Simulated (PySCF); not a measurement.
HCdFS (SMILES [F][Cd][SH]), singlet, geometry from GFN2-xTB (it is strongly bent at Cd, whereas two-coordinate Cd(II) is close to linear, so the dipole moment belongs to this shape only) (core potentials on Cd).

The PySCF input:
```python
from pyscf import gto, scf, solvent

mol = gto.M(
    atom='''
Cd    0.27237785   -0.13884116    0.38956985
F    -0.36381088   -1.97634073    0.10467599
S    -0.61002898    1.37195062   -1.17925333
H    -0.03937530    2.50023252   -0.77338336
''',
    basis='def2-svp',
    ecp={'Cd': 'def2-svp'},
    verbose=4,
)

mf = scf.RHF(mol)
mf = mf.PCM()
mf.with_solvent.method = 'IEF-PCM'
mf.with_solvent.eps = 46.826
mf.kernel()
```

Task: What Mulliken (on the basis functions themselves) charges in atom order does HF/def2-SVP, IEF-PCM(dimethylsulfoxide) (PySCF) give?

Result: Cd1 1.23, F2 -0.73, S3 -0.58, H4 0.08

Task: Estimate the HOMO-LUMO gap that HF/def2-SVP, IEF-PCM(dimethylsulfoxide) returns for this input.

Result: 10.73 eV

Task: What is the computed total energy (HF/def2-SVP, IEF-PCM(dimethylsulfoxide))?

Result: -664.2401 Eh

Task: Give the nuclear repulsion energy at the level HF/def2-SVP, IEF-PCM(dimethylsulfoxide).

Result: 152.7923 Eh

Task: Predict the dipole moment from HF/def2-SVP, IEF-PCM(dimethylsulfoxide).

Result: 8.75 D
